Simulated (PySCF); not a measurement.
Electron correlation in Po(2+) (polonium, charge +2)

[Xe] 4f14 5d10 6s2 6p2, high-spin 3P determinant. All numbers are calculated (PySCF 2.14, the spin-free X2C one-electron Hamiltonian (Gaussian nucleus), in aug-cc-pwCVTZ-DK3 with one added diffuse shell each of s, d, f type (12s10p9d6f1g, 138 functions)). Frozen: [Kr] 4d10 4f14; 22 electrons correlated.

MP2 pair energies summed by pair of shells (mhartree):

```
 pair   energy  share (%)
5d-5d  -285.27       42.1
5p-5d  -111.60       16.5
5d-6s   -94.78       14.0
5d-6p   -54.45        8.0
5p-5p   -31.86        4.7
6s-6p   -25.75        3.8
5s-5d   -20.10        3.0
5s-5p   -14.54        2.1
5p-6s   -12.74        1.9
6s-6s   -11.98        1.8
5p-6p    -6.13        0.9
6p-6p    -3.91        0.6
5s-5s    -2.66        0.4
5s-6s    -1.25        0.2
5s-6p    -0.65        0.1
```

Total MP2 correlation energy: -677.68 mhartree.

Same-spin part -238.37 and opposite-spin part -439.31 mhartree; SCS-MP2 scales them by 1/3 and 6/5 to -606.63 mhartree.

Spin-orbit coupling is strong in this species, so the high-spin LS determinant is a model state.
